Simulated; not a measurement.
An input meant for SnH4 (charge 0, triplet).

```yaml
crystal:
  periodic: [false, false, false]
  atoms:
    - {symbol: Sn, position_ang: [0.000158, -0.000047, 0.000024]}
    - {symbol: H, position_ang: [0.010831, -0.018707, 1.716007]}
    - {symbol: H, position_ang: [1.614274, 0.011012, -0.582740]}
    - {symbol: D, position_ang: [-0.816703, 1.404937, -0.551110]}
    - {symbol: H, position_ang: [-0.808560, -1.397196, -0.582190]}
basis:
  gaussian: {orbitals: STO-3G}
magnetization: {spin_polarized: true, initial_magnetization: 2}
hamiltonian: {xc: {name: revPBE}, dispersion: d3bjatm}
accuracy: high
scf: {lower_state_search: light}
output: {forces: true}
```

```sh
$ dft run in.yaml --threads 4 --pin off --events-out ev --progress --plain --max-ram 3916MiB
```

It prints (some lines left out):

```
Error: YAML parse error: error: line 7 column 16: `D` is not an element symbol (H … Og, case-exact)
 --> <input>:7:16
5 |     - {symbol: H, position_ang: [0.010831, -0.018707, 1.716007]}
6 |     - {symbol: H, position_ang: [1.614274, 0.011012, -0.582740]}
7 |     - {symbol: D, position_ang: [-0.816703, 1.404937, -0.551110]}
8 |     - {symbol: H, position_ang: [-0.808560, -1.397196, -0.582190]}
9 | basis:
```

In this input an element symbol is wrong. The input was rejected before any iteration.

The calculation behind this (5 atoms in its input) lasted 0.05 s of wall time on 4 threads of Arm Neoverse V2. The host was shared, and the program was a development build.
